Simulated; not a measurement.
The gradient vanishes at this geometry of CCl(CH3).

```xyz
6

C     -0.0391     0.0000     0.8848
Cl     0.1197     0.0000     2.4831
C     -0.1037     0.0000    -0.5289
H      0.9942     0.0000    -0.7399
H     -0.4855    -0.9137    -1.0496
H     -0.4855     0.9137    -1.0496
```
Charge 0, spin multiplicity 1.

Question: A frequency calculation with PBE/def2-TZVP, restricted follows. What does it show?

Answer: First-order saddle, 620i cm⁻¹. Harmonic wavenumbers (cm⁻¹): 620i, 301, 655, 820, 877, 1215, 1253, 1468, 1490, 2714, 2744, 2888. The lowest imaginary mode moves mainly C1, H5, H6. Stepping along it and relaxing lowers the energy by 49.9 kcal/mol: the bonds are kept, in a shape that is bent, 110° (that point against this one: C–Cl 1.72 against 1.61 Å; C–C 1.48 against 1.42 Å; sorted bond angles differing by up to 67°), and the point group is then C1, a slight methyl twist away from Cs (minimum). The multiplicity was held at 1; other spin states were not compared, and one may lie lower.
